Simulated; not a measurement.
All-electron atom: Lr3+ in [Rn] 5f14. Calculated with a radial shooting solver on a logarithmic mesh with Libxc functionals: scalar-relativistic Kohn-Sham, LDA (Slater exchange, VWN5 correlation), spin-polarised, spherical densities, finite nucleus; Fermi nuclear charge, rms radius 5.95 fm (estimated from 0.836 A^(1/3) + 0.57 fm).

Normalised radial functions P(r) = r R(r), r in bohr:

```
   r/bohr * 5f (the largest magnitude, 1.09, reaches the edge; | marks zero)
 0.001572                             *
 0.001815                             *
 0.002096                             *
 0.002421                             *
 0.002796                             *
 0.003255                             *
 0.003759                             *
 0.004342                             *
 0.005014                             *
 0.005837                             *
 0.006741                             *
 0.007785                             *
 0.008991                             *
  0.01038                             *
  0.01209                             *
  0.01396                             *
  0.01612                             *
  0.01862                             *
   0.0215                             *
  0.02503                             *
  0.02891                             *
  0.03339                             *
  0.03856                             |*
  0.04453                             |*
  0.05184                             | *
  0.05987                             | *
  0.06915                             |  *
  0.07986                             |    *
  0.09223                             |     *
   0.1074                             |       *
    0.124                             |          *
   0.1432                             |            *
   0.1654                             |             *
    0.191                             |              *
   0.2223                             |             *
   0.2568                             |          *
   0.2966                             |      *
   0.3425                             |*
   0.3955                       *     |
   0.4605               *             |
   0.5318         *                   |
   0.6142    *                        |
   0.7093  *                          |
   0.8257  *                          |
   0.9536    *                        |
    1.101       *                     |
    1.272           *                 |
    1.469               *             |
     1.71                   *         |
    1.975                      *      |
    2.281                        *    |
    2.634                          *  |
    3.042                           * |
    3.541                            *|
     4.09                             *
    4.723                             *
```

5f: eigenvalue -37.863 eV, 1 radial node at r = 0.350 bohr, <r> = 0.982 bohr, 90 % of the charge inside 1.56 bohr.

Run time: the run behind this took 0.43 s of wall time on one thread (processor not recorded).
